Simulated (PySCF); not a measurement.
# A computed series [M(HCOO)]2+

Computed with PySCF 2.14.0, BP86, def2-SVP on the ligands, density fitting, scalar-relativistic core potentials, no spin-orbit coupling, vacuum. Each member is relaxed from one template within its symmetry. Distances are means of the shortest metal–ligand contacts, charges and spins Mulliken's; removal energies are rigid, with the ligand's formal charge and no counterpoise, so too large; for an anion taken off a cation in vacuum most of it is the attraction of opposite charges, and multiply charged cations can part far more cheaply with an electron moved from ligand to metal. lcecp potentials hold a fixed number of 4f electrons in the core, out of states, spins and gaps.

Question: Order these by the M–HCOO distance, lowest first.
A. La, lcecp-1-SVP with ECP46
B. Dy, lcecp-1-SVP with ECP55
C. Gd, lcecp-1-SVP with ECP53

Answer: B (2.134), C (2.162), A (2.278).

Question: What else do they give?

Answer: 
```json
{"metal": "La", "basis on the metal": "lcecp-1-SVP with ECP46", "point group": "C2v", "M–HCOO (Å)": "2.278", "charge on M (e)": "1.95", "removal of one HCOO (eV)": "22.72", "strongest infrared band, degenerate modes summed (cm⁻¹)": "1314", "unstable modes (below −25 cm⁻¹)": "0"}
{"metal": "Gd", "basis on the metal": "lcecp-1-SVP with ECP53", "point group": "C2v", "M–HCOO (Å)": "2.162", "charge on M (e)": "1.86", "removal of one HCOO (eV)": "24.21", "strongest infrared band, degenerate modes summed (cm⁻¹)": "1308", "unstable modes (below −25 cm⁻¹)": "0"}
{"metal": "Dy", "basis on the metal": "lcecp-1-SVP with ECP55", "point group": "C2v", "M–HCOO (Å)": "2.134", "charge on M (e)": "1.83", "removal of one HCOO (eV)": "24.55", "strongest infrared band, degenerate modes summed (cm⁻¹)": "1307", "unstable modes (below −25 cm⁻¹)": "0"}
```

From La to Dy the M–HCOO distance shrinks by 0.14 Å, the lanthanide contraction, and the energy to remove one HCOO rises by 1.83 eV.

One start shape was tried for each, so a minimum needn't be the lowest isomer.

Timing: 12 timed runs behind this (inputs of 5 atoms) took 0.1 to 47 s of wall time each (median 15 s), on 2 threads of Arm Neoverse V1. The hosts were shared with other jobs, which can slow a run.
